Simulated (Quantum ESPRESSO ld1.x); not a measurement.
Species: Zn+. Configuration: [Ar] 3d10 4s1. All-electron calculation, Dirac Kohn-Sham, BLYP, spin-unpolarised, spherical densities, point nucleus. Program: ld1.x of Quantum ESPRESSO 7.5.

Unscreened Slater integrals over Kohn-Sham orbitals (hartree). Large and small components are both included.

| integral | value |
|---|---|
| F0(4s1/2,4s1/2) | 0.37654 |
| F0(4s1/2,3d5/2) | 0.47856 |
| G2(4s1/2,3d5/2) | 0.055953 |
| F0(4s1/2,3d3/2) | 0.47901 |
| G2(4s1/2,3d3/2) | 0.055001 |
| F0(4s1/2,3p3/2) | 0.48898 |
| G1(4s1/2,3p3/2) | 0.026435 |
| F0(3d5/2,3d5/2) | 1.0448 |
| F2(3d5/2,3d5/2) | 0.47153 |
| F4(3d5/2,3d5/2) | 0.29120 |
| F0(3d5/2,3d3/2) | 1.0490 |
| F2(3d5/2,3d3/2) | 0.47358 |
| G2(3d5/2,3d3/2) | 0.47304 |
| G4(3d5/2,3d3/2) | 0.29217 |
| F0(3d5/2,3p3/2) | 1.1401 |
| F2(3d5/2,3p3/2) | 0.52922 |
| G1(3d5/2,3p3/2) | 0.65296 |
| G3(3d5/2,3p3/2) | 0.39430 |
| F0(3d3/2,3d3/2) | 1.0533 |
| F2(3d3/2,3d3/2) | 0.47567 |
| F0(3d3/2,3p3/2) | 1.1451 |
| F2(3d3/2,3p3/2) | 0.53181 |
| G1(3d3/2,3p3/2) | 0.65571 |
| G3(3d3/2,3p3/2) | 0.39608 |
| F0(3p3/2,3p3/2) | 1.2617 |
| F2(3p3/2,3p3/2) | 0.62805 |

Cost: the calculation behind this took 0.72 s (wall time) on one thread (processor not recorded).
